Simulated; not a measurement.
# Telling isomers of CH8OSiSn apart by their spectra

These gas-phase data were calculated for one isomer of CH8OSiSn at B3LYP-D3(BJ)/def2-SVP (harmonic, unscaled wavenumbers; equilibrium rotational constants with average atomic masses):

| Quantity | Value |
| --- | --- |
| rotational constants | 5.287, 1.311, 1.132 GHz |
| all wavenumbers above 1500 cm⁻¹ | 3873, 3120, 3117, 3024, 2232, 1886, 1877, 1862 |

Candidates:

(1) `C[Si@H](O)[SnH3]`, a singlet
(2) `C[SiH2][O][SnH3]`, a singlet

Assign the data to one candidate and say why.

Candidate (1). The band at 3873 cm⁻¹ lies where the O–H stretch is expected; (2) has no mode between 3300 and 4000 cm⁻¹.

The same quantities for all candidates:

```
     rotational constants (GHz)                     wavenumbers above 1500 cm⁻¹  E above the lowest, B3LYP-D3(BJ)/def2-SVP (kcal/mol)
(1)         5.287, 1.311, 1.132  3873, 3120, 3117, 3024, 2232, 1886, 1877, 1862                                                   2.8
(2)       14.56, 0.9322, 0.9032  3127, 3120, 3029, 2180, 2168, 1935, 1913, 1905                                                   0.0
```

Each candidate is one conformer. Atoms past krypton carry core potentials. Programs: an electronic-structure code.

Run times: 4 timed runs behind this (inputs of 12 atoms) needed 20 s to 1.9 min of wall time each, on 2 threads of Intel Xeon Gold 6455B (Sapphire Rapids). Launch command: `dft run input.yaml --threads 2 --pin off --max-ram 4350MiB --events-out events.jsonl --progress --plain --runs-dir runs`. The hosts were shared with other jobs. The program was a development build.
